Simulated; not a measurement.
Reactions of FH$_{5}$OSi$_{2}$ (`O[SiH2][SiH2]F`).

Isolated molecules relaxed with PBE0-D4/def2-TZVP; ΔE leaves out vibrations. CCSD(T)/CBS adds triple-zeta CCSD(T) − MP2 to the extrapolated MP2 energy (def2 sets, frozen cores). Small cases extrapolate CCSD(T) itself. Functionals use def2-TZVPP. No spin–orbit coupling; open shells (•) take unrestricted orbitals. Spin–orbit coupling would lower the free atoms: a little for F, O, Si. Each species was taken in one conformer, which may not be the lowest.

```
                                                           reaction  B2PLYP (kcal/mol)  r2SCAN-D4 (kcal/mol)  ωB97M-V (kcal/mol)  PBE0-D4 (kcal/mol)  CCSD(T)/CBS(def2) (kcal/mol)
      `O[SiH2][SiH2]F` + `O[SiH2]F` → `F[SiH2]O[SiH2]F` + `O[SiH3]`              -35.4                 -33.2               -34.9               -30.2                         -34.7
                            `O[SiH2][SiH2]F` → `O[SiH]` + `F[SiH3]`               37.8                  44.3                37.4                44.1                          40.6
                               `O[SiH2][SiH2]F` → `O[SiH](F)[SiH3]`               -7.9                  -8.7                -8.4                -8.4                          -8.1
                          `O[SiH2][SiH2]F` → F• + 5 H• + O• + 2 Si•              715.6                 723.6               724.9               712.0                         729.6
                    `O[SiH2][SiH2]F` + NH₃ → `N[SiH2][SiH2]F` + H₂O               10.2                   9.6                 9.3                 8.5                           9.0
`O[SiH2][SiH2]F` + `O[SiH]1C=C1` → `O[SiH2]O[SiH]1C=C1` + `F[SiH3]`              -34.5                 -32.5               -34.2               -29.6                         -34.0
                         `O[SiH2][SiH2]F` → `F[SiH2]`• + `O[SiH2]`•               74.7                  72.7                79.7                75.9                          79.8
  `O[SiH2][SiH2]F` + `O[SiH](O)F` → `O[SiH](F)O[SiH2]F` + `O[SiH3]`              -35.3                 -33.2               -35.0               -30.3                         -34.7
                           `O[SiH2][SiH2]F` → F• + `O[SiH2][SiH2]`•              146.0                 142.9               147.8               141.5                         149.5
    `O[SiH2][SiH2]F` + `C=C[SiH3]` → `C=C[SiH2][SiH2]O` + `F[SiH3]`               -1.9                  -2.2                -2.0                -2.2                          -2.3
```

Largest T1 diagnostic: 0.016, for `O[SiH]`.

Extrapolated directly: `O[SiH2][SiH2]F` → `O[SiH]` + `F[SiH3]`; `O[SiH2][SiH2]F` → F• + 5 H• + O• + 2 Si•; `O[SiH2][SiH2]F` → `F[SiH2]`• + `O[SiH2]`•.

Wall times of runs on species here (3 to 13 atoms): PBE0-D4/def2-TZVPP single point (19 runs), 0.2 to 4.6 s each on 2 to 4 threads; r2SCAN-D4/def2-TZVPP single point (19 runs), 0.45 to 18 s each on 2 to 4 threads; B97M-V/def2-TZVPP single point (16 runs), 0.55 to 21 s each on 2 to 4 threads; CCSD(T)/def2-TZVPP single point (19 runs), 0.3 s to 6 min each on 2 to 4 threads, plus one NVIDIA H100 GPU for 2 of the runs; PBE0-D4/def2-TZVP relaxation (19 runs), 0.8 s to 7.6 min each on 2 to 4 threads; PBE0-D4/def2-TZVP vibrational analysis (16 runs), 0.8 s to 5 min each on 2 to 4 threads. They ran on various AMD EPYC, Arm Neoverse and Intel Xeon processors (where recorded). Some hosts and some GPUs were shared, and the program was a development build.
